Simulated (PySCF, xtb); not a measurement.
B(F)3(MeCN) (C2H3BF3N), SMILES C(C)#N.FB(F)F (of its parts, which are bonded in the computed structure), neutral, multiplicity 1.

GFN2-xTB (xtb) at its own geometry gives an orbital gap of 4.80 eV and a dipole moment of 9.43 D.

Geometry: B3LYP-D3(BJ)/def2-SVP. The structure was generated by enumeration; whether it is a known compound was not checked.

### Question
What does PBE/def2-TZVP (PySCF) give? (Estimate from the structure and the level; the computed values follow.)

### Answer
gap 6.32 eV (levels -8.11 and -1.79 eV), dipole 8.15 D.
